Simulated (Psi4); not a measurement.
Input for Psi4:
```
memory 2 GB

molecule mol {
0 2
  C     2.524837   -0.837642   -0.668558
  C     1.077958   -1.119116   -0.546029
  N     0.187556   -0.191036   -0.048795
  Si    0.659015    1.433932    0.338006
  C    -1.206100   -0.611912   -0.023521
  C    -1.746694   -0.660685    1.405395
  C    -2.080029    0.267044   -0.916447
  H     3.043713   -0.847439    0.299504
  H     2.990843   -1.594013   -1.298210
  H     2.695639    0.143927   -1.113675
  H     0.739757   -2.140424   -0.593447
  H     0.905148    2.257660   -0.861785
  H    -0.436996    2.046724    1.086532
  H     1.868552    1.391542    1.159368
  H    -1.240116   -1.631619   -0.427528
  H    -2.741624   -1.099765    1.410411
  H    -1.803709    0.336351    1.831465
  H    -1.093777   -1.266952    2.028649
  H    -1.658906    0.312410   -1.917882
  H    -2.144269    1.276586   -0.520786
  H    -3.083201   -0.148925   -0.978171
}

set basis sto-3g
set reference uhf

energy('mp2.5')
print_variables()
```

Question: What nuclear repulsion energy does MP2.5/STO-3G run with Psi4 give?

Answer: 399.9584 Eh

Question: What is the computed SCF-reference <S^2> (MP2.5/STO-3G)?

Answer: 0.760

Question: What number of basis functions does MP2.5/STO-3G give?

Answer: 53

Question: What is the computed MP2 correlation energy (MP2.5/STO-3G)?

Answer: -0.3354 Eh

Question: Give the total energy at the level MP2.5/STO-3G.

Answer: -534.883246 Ha

These values belong to the state on which the SCF converged, which isn't shown to be the lowest.
